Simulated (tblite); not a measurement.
Species: C₆H₄F₃S (charge -1).
Numbering: `[F:1][C:2]([F:3])([F:4])[S:5][c:6]1[cH:7][cH:8][cH-:9][cH:10]1` (hydrogens: H11 on C7; H12 on C8; H13 on C9; H14 on C10)
Bond orders are those of one Lewis drawing.

Computed with GFN2-xTB (tblite), gas phase: Langevin dynamics at 300 K from the optimised GFN2-xTB geometry, time step 0.5 fs, friction 0.01 fs⁻¹, 2000 steps. The instantaneous temperature is 2·E(kin)/(3Nk) with all 3N coordinates.

| t (fs) | T (K) | E(pot) above start (eV) | F1–C2 (Å) | C2–F3 (Å) | C2–F4 (Å) | C2–S5 (Å) | S5–C6 (Å) | C7–H11 (Å) | F1–C2–S5–C6 (°) |
| --- | --- | --- | --- | --- | --- | --- | --- | --- | --- |
| 0 | 232 | 0.000 | 1.345 | 1.345 | 1.352 | 1.846 | 1.739 | 1.078 | 62 |
| 25 | 167 | 0.300 | 1.316 | 1.383 | 1.355 | 1.840 | 1.825 | 1.078 | 62 |
| 50 | 238 | 0.304 | 1.372 | 1.309 | 1.356 | 1.870 | 1.736 | 1.077 | 53 |
| 75 | 273 | 0.300 | 1.385 | 1.342 | 1.332 | 1.896 | 1.706 | 1.084 | 55 |
| 100 | 242 | 0.545 | 1.338 | 1.426 | 1.359 | 1.840 | 1.775 | 1.071 | 55 |
| 125 | 284 | 0.437 | 1.306 | 1.316 | 1.387 | 1.882 | 1.674 | 1.055 | 62 |
| 150 | 421 | 0.322 | 1.339 | 1.314 | 1.324 | 1.821 | 1.796 | 1.114 | 66 |
| 175 | 352 | 0.478 | 1.377 | 1.397 | 1.348 | 1.868 | 1.782 | 1.083 | 67 |
| 200 | 354 | 0.474 | 1.339 | 1.386 | 1.374 | 1.888 | 1.640 | 1.033 | 71 |
| 225 | 314 | 0.559 | 1.327 | 1.327 | 1.361 | 1.881 | 1.788 | 1.102 | 76 |
| 250 | 264 | 0.653 | 1.342 | 1.291 | 1.332 | 1.787 | 1.789 | 1.114 | 71 |
| 275 | 375 | 0.416 | 1.354 | 1.371 | 1.362 | 1.865 | 1.742 | 1.075 | 70 |
| 300 | 254 | 0.534 | 1.355 | 1.390 | 1.361 | 1.936 | 1.747 | 1.094 | 65 |
| 325 | 294 | 0.586 | 1.342 | 1.361 | 1.350 | 1.848 | 1.836 | 1.063 | 56 |
| 350 | 315 | 0.679 | 1.308 | 1.352 | 1.349 | 1.825 | 1.746 | 1.067 | 54 |
| 375 | 412 | 0.502 | 1.316 | 1.371 | 1.359 | 1.943 | 1.732 | 1.070 | 45 |
| 400 | 407 | 0.487 | 1.369 | 1.362 | 1.397 | 1.885 | 1.794 | 1.068 | 46 |
| 425 | 284 | 0.680 | 1.358 | 1.371 | 1.361 | 1.778 | 1.741 | 1.094 | 50 |
| 450 | 254 | 0.570 | 1.327 | 1.382 | 1.326 | 1.864 | 1.742 | 1.096 | 44 |
| 475 | 322 | 0.552 | 1.298 | 1.326 | 1.321 | 1.924 | 1.712 | 1.066 | 51 |
| 500 | 291 | 0.443 | 1.398 | 1.365 | 1.402 | 1.887 | 1.677 | 1.077 | 49 |
| 525 | 301 | 0.452 | 1.351 | 1.364 | 1.400 | 1.720 | 1.759 | 1.104 | 49 |
| 550 | 297 | 0.359 | 1.353 | 1.341 | 1.324 | 1.989 | 1.747 | 1.079 | 44 |
| 575 | 308 | 0.398 | 1.288 | 1.328 | 1.344 | 1.864 | 1.752 | 1.066 | 34 |
| 600 | 298 | 0.606 | 1.302 | 1.442 | 1.422 | 1.814 | 1.830 | 1.116 | 29 |
| 625 | 377 | 0.400 | 1.393 | 1.371 | 1.368 | 1.869 | 1.743 | 1.058 | 36 |
| 650 | 318 | 0.666 | 1.387 | 1.285 | 1.333 | 1.962 | 1.660 | 1.059 | 35 |
| 675 | 217 | 0.616 | 1.322 | 1.462 | 1.323 | 1.763 | 1.736 | 1.112 | 32 |
| 700 | 305 | 0.376 | 1.294 | 1.426 | 1.365 | 1.845 | 1.776 | 1.077 | 32 |
| 725 | 250 | 0.468 | 1.297 | 1.285 | 1.389 | 1.938 | 1.707 | 1.059 | 38 |
| 750 | 363 | 0.458 | 1.383 | 1.366 | 1.355 | 1.813 | 1.712 | 1.095 | 35 |
| 775 | 299 | 0.510 | 1.381 | 1.405 | 1.311 | 1.793 | 1.779 | 1.079 | 41 |
| 800 | 377 | 0.520 | 1.302 | 1.338 | 1.407 | 1.885 | 1.723 | 1.061 | 37 |
| 825 | 390 | 0.454 | 1.341 | 1.309 | 1.410 | 2.051 | 1.690 | 1.070 | 42 |
| 850 | 353 | 0.570 | 1.356 | 1.390 | 1.326 | 1.768 | 1.808 | 1.112 | 43 |
| 875 | 257 | 0.697 | 1.376 | 1.411 | 1.354 | 1.864 | 1.742 | 1.082 | 32 |
| 900 | 377 | 0.570 | 1.340 | 1.318 | 1.368 | 1.837 | 1.749 | 1.042 | 41 |
| 925 | 263 | 0.578 | 1.325 | 1.343 | 1.383 | 1.883 | 1.773 | 1.106 | 45 |
| 950 | 282 | 0.502 | 1.302 | 1.434 | 1.361 | 1.816 | 1.794 | 1.101 | 25 |
| 975 | 302 | 0.351 | 1.346 | 1.347 | 1.333 | 1.927 | 1.751 | 1.049 | 30 |
| 1000 | 237 | 0.455 | 1.376 | 1.368 | 1.346 | 1.945 | 1.699 | 1.076 | 32 |

**Question.** From 500 fs on, how do temperature and potential energy compare with equipartition?

**Answer.** The mean temperature of these 21 frames is 308 K against the target 300 K, and the mean potential energy 0.50 eV against 36 × kT/2 = 0.47 eV for 36 classical harmonic modes. For 14 atoms in a canonical ensemble the temperature itself scatters by T·√(2/(3N)) = 65 K; here its standard deviation is 48 K. The whole run lasts only 10 friction times of 100 fs, so these averages carry a wide statistical error.

**Question.** What are the kinetic and total energies of the listed frame with the highest potential energy?

**Answer.** The one at 875 fs, 0.697 eV above the start. Its kinetic energy is 3NkT/2 = 0.465 eV at 257 K, so the sum is 1.16 eV; over the listed frames the sum runs from 0.42 to 1.25 eV, since the thermostat adds and removes energy.

**Question.** How much do the listed bonds fluctuate from 500 fs on?

**Answer.** 
| bond | at the start (Å) | mean (Å) | standard deviation (Å) |
| --- | --- | --- | --- |
| F1–C2 | 1.345 | 1.343 | 0.035 |
| C2–F3 | 1.345 | 1.367 | 0.049 |
| C2–F4 | 1.352 | 1.363 | 0.032 |
| C2–S5 | 1.846 | 1.868 | 0.079 |
| S5–C6 | 1.739 | 1.743 | 0.042 |
| C7–H11 | 1.078 | 1.080 | 0.021 |

The motion is classical and holds no zero-point motion.

What follows is the cost of the whole dynamics run. On Arm Neoverse V2, one thread (shared host), this took 11 s and 0.18 GiB of memory at its peak.
